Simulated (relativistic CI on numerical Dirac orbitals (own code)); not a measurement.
**Slater and spin-orbit integrals, Ds XXXVII**

Calculated at this level of theory: Dirac-Coulomb-Breit CI, orbitals from a KLI potential per configuration, model QED (radiative potential, 1s self-energy scaled to tabulated hydrogen-like ionisation energies), unscaled Slater integrals (own radial code, finite nucleus).

Slater integrals F^k, G^k are unscaled and averaged over j, outside the closed core [Kr] 4d10 4f14; ζ comes from projecting the Hamiltonian with its Breit term on Σ l·s of the shell.

- 5s2.5p6.5d6: F^2(5d,5d) = 189790, F^4(5d,5d) = 131570, ζ(5d) = 111760 cm⁻¹; <r>(5d) = 0.5451, <r^2>(5d) = 0.3344 (bohr units).
- 5s2.5p6.5d5.5f: F^2(5d,5d) = 189810, F^4(5d,5d) = 131580, ζ(5d) = 111970, F^2(5d,5f) = 182040, F^4(5d,5f) = 124900, G^1(5d,5f) = 224060, G^3(5d,5f) = 144990, G^5(5d,5f) = 106540, ζ(5f) = 20438 cm⁻¹; <r>(5d) = 0.545, <r^2>(5d) = 0.3343, <r>(5f) = 0.574, <r^2>(5f) = 0.3737 (bohr units).
- 5s2.5p5.5d7: ζ(5p) = 1.1572e+06, F^2(5d,5d) = 189870, F^4(5d,5d) = 131620, F^2(5p,5d) = 195260, G^1(5p,5d) = 238780, G^3(5p,5d) = 153030, ζ(5d) = 112170 cm⁻¹; <r>(5p) = 0.5001, <r^2>(5p) = 0.2809, <r>(5d) = 0.5448, <r^2>(5d) = 0.3341 (bohr units).

Give the Racah parameters of the d shell in 5s2.5p6.5d6.

B = F²/49 − 5F⁴/441 = 2382 cm⁻¹ and C = 35F⁴/441 = 10442 cm⁻¹.

Averages of the first 10 configurations, taken without configuration mixing, which lowers the lowest level and can move excited configurations by several eV; other configurations of the list can lie among them:

```csv
Configuration,Parity,States,Average energy above the lowest level (eV)
5s2.5p6.5d6,even,210,59.2
5s2.5p6.5d5.5f,odd,3528,279.3
5s2.5p5.5d7,odd,720,321.0
5s2.5p4.5d8,even,675,585.7
5s2.5p6.5d5.5g,even,4536,485.8
5s2.5p6.5d5.6s,even,504,322.2
5s.5p6.5d7,even,240,578.4
5s2.5p6.5d4.5f.6s,odd,5880,543.6
5s2.5p6.5d5.6p,odd,1512,434.5
5s2.5p6.5d4.6s2,even,210,589.4
```

The run behind this took 3.8 s of wall time on one thread (processor not recorded).
